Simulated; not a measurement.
## Two structures, one formula

The two ends of one reaction step of CH6BNS, singlet (PBE0-D4/def2-TZVP).

A:

B1  (-0.340, -0.076, -0.179)
S2  (-1.705, -1.172, 0.358)
N3  (-0.510, 0.599, -1.391)
H4  (-1.325, 0.518, -1.974)
C5  (0.961, 0.097, 0.687)
H6  (-1.135, -1.580, 1.501)
H7  (0.191, 1.219, -1.756)
H8  (1.684, 0.780, 0.233)
H9  (1.460, -0.865, 0.838)
H10  (0.719, 0.481, 1.682)
(Å)

B:

B1  (0.715, 0.502, -0.544)
S2  (-2.586, -0.798, 0.556)
N3  (0.125, 0.612, -1.630)
H4  (-1.778, -0.255, -0.375)
C5  (1.384, 0.341, 0.824)
H6  (-2.253, -2.047, 0.196)
H7  (-0.248, 0.746, -2.538)
H8  (1.760, 1.298, 1.192)
H9  (2.221, -0.357, 0.772)
H10  (0.660, -0.043, 1.547)
(Å)

Computed with an electronic-structure code (basis: def2-TZVPP); correlated methods freeze the cores. B3LYP uses VWN-RPA correlation.

(1) Which structure is lower at CCSD(T), and by how much? (To be estimated.)

No T1 diagnostic of these runs exceeds 0.013.

## Answers

(1) Computed: A, by 1.911 eV (electronic energy, against the other). By their contacts, A is CH₆BNS ([CH3][B]([NH2])[SH]) and B is a complex of CH₄BN ([CH3][B][NH]) + H₂S.

All methods give the same order:

```csv
method,E(B) − E(A) (eV)
SPW92,2.182
PBE-D4,1.950
BLYP-D4,1.721
r2SCAN-D4,2.028
B97M-V,1.963
PBE0-D4,2.081
B3LYP-D4,1.848
r2SCAN0-D4,2.112
BHLYP-D4,1.987
CAM-B3LYP-D4,1.903
wB97X-V,2.018
wB97M-V,1.935
B2PLYP,1.844
PBE-QIDH,2.111
RPA on PBE,1.863
HF,1.905
MP2,1.940
CCSD,1.925
CCSD(T),1.911
```

Labels in which every atom is bracketed show which atoms are joined, not bond orders.

For scale, one of the runs: CCSD(T)/def2-TZVPP, 219 basis functions, launched by `dft run in.yaml --threads 4 --pin off --events-out ev --progress --plain --max-ram 9574MiB`. The run took 36 s on 4 CPU threads of an Intel Xeon Platinum 8488C (shared host), with 3.4 GiB of host memory at its peak.
